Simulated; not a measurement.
Reactions of `C#[C][GeH2][F]`.

Isolated molecules relaxed with PBE0-D4/def2-TZVP; ΔE leaves out vibrations. CCSD(T)/CBS adds triple-zeta CCSD(T) − MP2 to the extrapolated MP2 energy (def2 sets, frozen cores). This one scheme is used for every species, atoms too. Open shells (•) are unrestricted, without spin–orbit coupling. Spin–orbit coupling would lower the free atoms: a little for C, F; clearly for Ge. def2 core potentials past Kr. Bonds to Br, Ge, Sb are less sure, by a few kJ/mol each and by 10 to 20 or more in all where they break to atoms, as the def2 sets lack core-valence functions. Scalar relativity is left out up to krypton. Each species was taken in one conformer, which may not be the lowest.

| reaction | HF/CBS(def2) (kcal/mol) | CCSD(T)/CBS(def2) (kcal/mol) |
| --- | --- | --- |
| `C#[C][GeH2][F]` + HBr → `[F][GeH2][Br]` + `C#C` | -17.2 | -15.1 |
| `C#[C][GeH2][F]` → `C#CF` + `[GeH2]` | 88.3 | 92.2 |
| `C#[C][GeH2][F]` → 2 C• + F• + Ge• + 3 H• | 453.7 | 632.2 |
| `C#[C][GeH2][F]` + `[SbH3]` → `C#[C][GeH2][SbH2]` + H–F | 8.9 | -0.8 |
| `C#[C][GeH2][F]` + `[OH][SbH2]` → `C#C[O][SbH2]` + `[F][GeH3]` | 20.4 | 23.5 |
| `C#[C][GeH2][F]` + HCl → `[F][GeH2][Cl]` + `C#C` | -16.1 | -13.4 |
| `C#[C][GeH2][F]` + SiH₄ → `C#[C][GeH2][SiH3]` + H–F | 17.9 | 8.0 |
| `C#[C][GeH2][F]` + H₂ → `C#[C][GeH3]` + H–F | 9.8 | 7.7 |
| `C#[C][GeH2][F]` + `BC` → `C[BH][GeH2][F]` + `C#C` | 9.3 | 5.5 |
| `C#[C][GeH2][F]` + HCl → `C#[C][GeH2][Cl]` + H–F | -0.9 | -4.1 |

Largest T1 diagnostic: 0.015, for `C#C[O][SbH2]`.

Wall-clock times of runs on species here (2 to 10 atoms): PBE0-D4/def2-TZVP relaxation (21 runs), 0.15 to 26 s each; PBE0-D4/def2-TZVP vibrational analysis (19 runs), 0.15 s to 2.2 min each. They ran on 2 to 4 threads of various AMD EPYC and Arm Neoverse processors (where recorded). Some hosts were shared, and the program was a development build.
